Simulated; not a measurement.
Neutral darmstadtium, configuration [Rn] 5f14 6d10 (a chosen configuration; the ground configuration is not known). Method: Dirac Kohn-Sham, PBE, spin-unpolarised, spherical densities, finite nucleus; Fermi nuclear charge, rms radius 6.05 fm (estimated from 0.836 A^(1/3) + 0.57 fm); computed with a radial shooting solver on a logarithmic mesh with Libxc functionals.

Radial electron density D(r) = 4 pi r^2 rho(r):

```
   r/bohr * D(r) (the largest magnitude, 222, reaches the edge; | marks zero)
 0.002478 |                                   *
 0.003386 |                                          *
 0.004588 |                                              *
 0.006268 |                                                *
 0.008496 |                                             *
  0.01151 |                                         *
  0.01573 |                                        *
  0.02132 |                                               *
  0.02912 |                                                      *
  0.03947 |                                                   *
  0.05349 |                                             *
  0.07308 |                                                  *
  0.09904 |                                                      *
   0.1353 |                                         *
   0.1834 |                                        *
   0.2485 |                                        *
   0.3395 |                     *
   0.4601 |                *
   0.6286 |              *
    0.852 |        *
    1.164 |    *
    1.577 |  *
    2.138 |*
    2.921 *
    3.958 *
    5.407 *
    7.329 *
```

D(r) has 5 maxima, at r = 0.00588, 0.0318, 0.0914, 0.217, 0.502 bohr, and minima at 0.0138, 0.0557, 0.158, 0.428 bohr, inside which lie 2.23, 10.56, 30.23, 63.50 electrons.

The run behind this took 0.19 s (wall time) on one thread (processor not recorded).
